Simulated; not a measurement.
`F[SiH]1N=C1S`. Charge 0, multiplicity 1.

Z-matrix (Å, degrees):
```
Si
N 1 1.741
C 1 1.759 2 43.6
F 1 1.585 2 120.0 3 -107.0
H 1 1.466 2 122.8 3 110.5
S 3 1.714 1 160.7 2 -175.8
H 6 1.350 3 95.9 1 174.2
```

Problem. List the harmonic frequencies (cm⁻¹, unscaled) at PBE0-D4/def2-TZVP. (An estimate is asked.)

Solution. The calculation gave: 152, 255, 290, 360, 467, 498, 595, 763, 841, 868, 953, 1154, 1511, 2321, 2649.

Problem. Is this a minimum?

Solution. Yes, all 15 modes are real.

Problem. Give the ideal-gas thermochemistry at 298.15 K and 1 bar (rigid rotor, harmonic oscillator; point group C1, symmetry number 1).

Solution. Zero-point energy 81.8 kJ/mol; H(298) − E = 99.1 kJ/mol; entropy 319.9 J/(mol·K), of which translation 167.2, rotation 112.8, vibration 40.0; G(298) − E = 3.8 kJ/mol.

Problem. And at 400, 500, 600, 800 and 1000 K?

Solution. 
```json
{"T (K)": "400", "H − E (kJ/mol)": "108.9", "S (J/mol/K)": "347.9", "G − E (kJ/mol)": "-30.3"}
{"T (K)": "500", "H − E (kJ/mol)": "119.6", "S (J/mol/K)": "371.9", "G − E (kJ/mol)": "-66.3"}
{"T (K)": "600", "H − E (kJ/mol)": "131.3", "S (J/mol/K)": "393.1", "G − E (kJ/mol)": "-104.6"}
{"T (K)": "800", "H − E (kJ/mol)": "156.5", "S (J/mol/K)": "429.3", "G − E (kJ/mol)": "-186.9"}
{"T (K)": "1000", "H − E (kJ/mol)": "183.4", "S (J/mol/K)": "459.3", "G − E (kJ/mol)": "-275.9"}
```

Wall times of runs on this molecule (7 atoms): PBE0-D4/def2-TZVP relaxation, 45 s; PBE0-D4/def2-TZVP vibrational analysis, 2.5 min. They ran on 2 threads of Arm Neoverse V2. The hosts were shared, so the times are rough. The program was a development build.
